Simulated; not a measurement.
Calculated with an electronic-structure code (gas phase, PBE0-D4/def2-TZVP geometries, no zero-point term in ΔE). CCSD(T)/CBS is the MP2 limit (def2-TZVPP, def2-QZVPP) plus CCSD(T) − MP2 in def2-TZVPP, frozen cores. DFT in def2-TZVPP. def2 core potentials past Kr. For Sn outer-core shells are correlated without core-valence functions, which leaves a few kJ/mol of doubt a bond. One conformer a species, not always the lowest.

Consider the formal exchange of groups at the Sn–B bond: `C[B](C)[SnH3]` + `CB[SiH3]` → `[SiH3]B[CH2][SnH3]` + `CBC`.

`C[B](C)[SnH3]`:

```xyz
13

C     0.494    1.368   -0.906
B    -0.097    0.276    0.034
C    -1.157    0.623    1.119
Sn    0.614   -1.870   -0.193
H     1.428    1.683   -0.412
H    -0.127    2.265   -0.989
H     0.789    1.028   -1.901
H    -1.206    1.685    1.377
H    -2.125    0.371    0.653
H    -1.111    0.020    2.028
H    -0.103   -2.952    0.926
H     0.290   -2.492   -1.757
H     2.310   -2.004    0.019
```

`CB[SiH3]`:

Cartesian coordinates in Å:
```
C -1.276 -0.421 0.831
B -0.477 -0.183 -0.476
Si 1.409 0.533 -0.543
H -1.084 -1.489 1.043
H -2.360 -0.338 0.727
H -0.934 0.126 1.710
H -0.987 -0.475 -1.523
H 2.288 -0.311 -1.403
H 2.056 0.666 0.794
H 1.364 1.893 -1.160
```

`[SiH3]B[CH2][SnH3]`:

```xyz
13

Si   -0.925    1.865   -0.212
B    -0.478    0.249    0.910
C     0.922   -0.313    0.990
Sn    0.551   -1.675   -0.722
H    -2.202    1.727   -0.967
H    -1.066    3.053    0.682
H     0.151    2.183   -1.200
H    -1.364   -0.322    1.488
H     1.187   -0.998    1.795
H     1.771    0.280    0.651
H    -0.977   -1.434   -1.439
H     0.658   -3.261   -0.113
H     1.774   -1.353   -1.862
```

`CBC`:

Cartesian coordinates in Å:
```
C 1.336 0.142 -0.322
B -0.094 0.544 0.146
C -1.281 -0.460 0.237
H 1.936 0.062 0.600
H 1.834 0.909 -0.919
H 1.404 -0.825 -0.827
H -0.292 1.691 0.452
H -1.951 -0.275 1.081
H -0.998 -1.515 0.212
H -1.893 -0.273 -0.660
```

```csv
level,ΔE (kJ/mol)
PBE-D4,-20.5
B2PLYP,-23.3
PBE0,-18.9
HF/CBS(def2),-14.7
```

Task: What does CCSD(T)/CBS give? (Best estimate.)

Result: Computed: -28.0 kJ/mol. The listed levels differ from it by 7.5, 4.7, 9.1, 13.3 kJ/mol.

Largest T1 diagnostic among the species: 0.013.

The D4 term adds −4.1 kJ/mol with B3LYP and −2.1 kJ/mol with PBE0; it sums over pairs of atoms, weighted by their polarisabilities, and B3LYP, whose exchange is more repulsive, gets the larger term. In def2-TZVPP, CCSD(T) changes the Hartree–Fock value by −13.4 kJ/mol (the triples alone add −3.6 kJ/mol) and MP2 changes it by −19.8 kJ/mol.

B3LYP here is the variant with VWN-RPA as its local correlation; programs differ in this.

CCSD(T)/CBS has its own doubt, a few kJ/mol and more with outer-core shells, so smaller differences from it don't rank the levels.

Wall times of runs on species here (10 to 13 atoms): PBE-D4/def2-TZVPP single point (4 runs), 2.3 to 2.7 s each; PBE0-D4/def2-TZVPP single point (4 runs), 2.6 to 3 s each; MP2/def2-QZVPP single point (4 runs), 21 to 23 s each; PBE0-D4/def2-TZVP relaxation (4 runs), 19 to 94 s each; CCSD(T)/def2-TZVPP single point (4 runs), 39 s to 3.5 min each; PBE0-D4/def2-TZVP vibrational analysis (3 runs), 88 s to 3.9 min each. They ran on 2 to 4 threads of Arm Neoverse V2 or Intel Xeon Platinum 8488C (where recorded). Some hosts were shared, so the times are rough. The program was a development build.
